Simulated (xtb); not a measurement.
A geometry relaxed with GFN2-xTB (xtb 6.7.1), charge 0, multiplicity 1:

```xyz
12

H     -2.4299    -0.9309     0.4096
N      1.4970    -0.4877     0.2904
H      2.3462    -0.9591     0.5491
H      2.2852     1.3654    -0.3801
C      0.0940     1.0455    -0.4570
N     -2.0342    -0.2512    -0.2245
C      0.2423    -1.0227     0.3901
H     -2.5364     0.6248    -0.1927
H      0.0810    -2.0119     0.7691
H     -0.3029     1.9558    -0.8608
C      1.4123     0.7632    -0.2214
C     -0.6547    -0.0912    -0.0718
```

### Question
Write the SMILES of this molecule.

### Answer
`Nc1cc[nH]c1`
